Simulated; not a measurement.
Ionisation ladder of ytterbium, from Yb44+ to Yb65+. Each ion is in the ground configuration listed by NIST, and IE = E(next ion) - E(this ion). Calculated with a radial shooting solver on a logarithmic mesh with Libxc functionals: Dirac Kohn-Sham, PBE, spin-unpolarised, spherical densities, finite nucleus; open shells fill j = l - 1/2 first; Fermi nuclear charge, rms radius 5.3108 fm.

species,configuration,E (hartree),"IE, Delta-SCF (eV)","IE, NIST (eV)",kind,error (eV)
Yb44+,[Ar] 3d8,-12656.4613,3683.0,3677,theory,+6.0
Yb45+,[Ar] 3d7,-12521.1133,3805.0,3805,theory,0.0
Yb46+,[Ar] 3d6,-12381.2809,3928.5,3929,theory,-0.5
Yb47+,[Ar] 3d5,-12236.9116,4053.3,4051,theory,+2.3
Yb48+,[Ar] 3d4,-12087.9539,4239.5,4238,theory,+1.5
Yb49+,[Ar] 3d3,-11932.1564,4369.5,4364,theory,+5.5
Yb50+,[Ar] 3d2,-11771.5815,4500.8,4502,theory,-1.2
Yb51+,[Ar] 3d1,-11606.1792,4633.5,4630,theory,+3.5
Yb52+,[Ar],-11435.9014,4997.1,4988,theory,+9.1
Yb53+,[Ne] 3s2 3p5,-11252.2602,5112.6,5101,theory,+11.6
Yb54+,[Ne] 3s2 3p4,-11064.3747,5228.6,5224,theory,+4.6
Yb55+,[Ne] 3s2 3p3,-10872.2284,5344.8,5339,theory,+5.8
Yb56+,[Ne] 3s2 3p2,-10675.8105,5748.1,5731,theory,+17.1
Yb57+,[Ne] 3s2 3p1,-10464.5716,5871.5,5860,theory,+11.5
Yb58+,[Ne] 3s2,-10248.7975,6134.8,6111,theory,+23.8
Yb59+,[Ne] 3s1,-10023.3488,6249.0,6236,theory,+13.0
Yb60+,[Ne],-9793.7027,13811.0,13784,theory,+27.0
Yb61+,[He] 2s2 2p5,-9286.1595,14125.9,14093,theory,+32.9
Yb62+,[He] 2s2 2p4,-8767.0436,14442.5,14435,theory,+7.5
Yb63+,[He] 2s2 2p3,-8236.2933,14760.3,14752,theory,+8.3
Yb64+,[He] 2s2 2p2,-7693.8622,16245.2,16191,theory,+54.2
Yb65+,[He] 2s2 2p1,-7096.8605,16598.3,16570,theory,+28.3

Reference values: NIST Atomic Spectra Database (exp. = measured, semi-emp. = semi-empirical, theory = theoretical value adopted there). The ionisation energy per charge of the ion left behind rises most, in proportion, at Yb60+ ([Ne]), from 104.15 to 226.41 eV. Spin polarisation and multiplet splitting are left out, so open shells lie too high by an amount that depends on their filling.

Beside tabulated values, note that spin-unpolarised runs miss the spin-polarisation part of the exchange energy of open shells.

Timing: 23 timed runs behind this needed 0.02 to 0.07 s of wall time each (median 0.05 s), on one thread (processor not recorded).
